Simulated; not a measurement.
Coupled-cluster diagnostics for Ru(C5H4Et)2 (C14H18Ru).

Geometry of the singlet (r2SCAN-D4/def2-SVP):

```
atom   x (Å)   y (Å)   z (Å)
  C1  -0.316  -0.729  -2.025
  C2   0.692  -0.836  -3.130
  C3   0.090  -1.427  -4.408
  C4  -1.210   0.374  -1.790
  C5  -2.077   0.035  -0.697
  C6  -1.729  -1.284  -0.252
  C7  -0.648  -1.755  -1.071
  C8   0.316   0.725   2.027
  C9  -0.667   0.750   3.158
 C10  -0.058   1.323   4.441
 C11   0.586   1.799   1.107
 C12   1.663   1.404   0.244
 C13   2.072   0.083   0.628
 C14   1.246  -0.333   1.726
Ru15  -0.010   0.032  -0.010
 H16   1.109   0.164  -3.338
 H17   1.538  -1.458  -2.790
 H18  -0.743  -0.805  -4.776
 H19  -0.310  -2.437  -4.225
 H20   0.842  -1.498  -5.211
 H21  -1.222   1.309  -2.352
 H22  -2.865   0.665  -0.283
 H23  -2.206  -1.833   0.561
 H24  -0.158  -2.726  -0.989
 H25  -1.547   1.346   2.861
 H26  -1.035  -0.275   3.341
 H27   0.294   2.355   4.283
 H28   0.809   0.726   4.767
 H29  -0.791   1.335   5.264
 H30   0.056   2.753   1.076
 H31   2.098   2.003  -0.556
 H32   2.873  -0.499   0.170
 H33   1.308  -1.288   2.250
```

In the def2 sets Ru takes a core potential; there is no spin–orbit coupling. Correlated methods freeze 14 core orbitals; core or outer-core shells of Ru are correlated, in sets that lack core-valence functions. Another isomer (singlet) lies 0.30 eV lower at PBE0-D4/def2-TZVP; other spin states weren't run for this one.

**Question.** Estimate the CCSD(T) correlation energy, the shares of MP2 and (T), T1 and the reference's ⟨S²⟩ for: charge 0, singlet, own geometry in def2-SVP; and the rough time on 2 threads of AMD EPYC 7R13 on a shared host and a share (18 GiB) of an NVIDIA H100 80GB HBM3.

**Answer.** 
```json
{"state": "charge 0, singlet, own geometry", "basis": "def2-SVP", "correlation (eV)": "-69.612", "MP2 share (%)": "94.4", "(T) share (%)": "4.4", "T1": "0.018", "⟨S²⟩ (pure)": "0.00 (0.00)", "wall time": "34 s"}
```
Customary marks for T1 are 0.02 (closed shells), 0.045 (open shells) and about 0.05 (3d metals). T1 stays under 0.02 throughout.
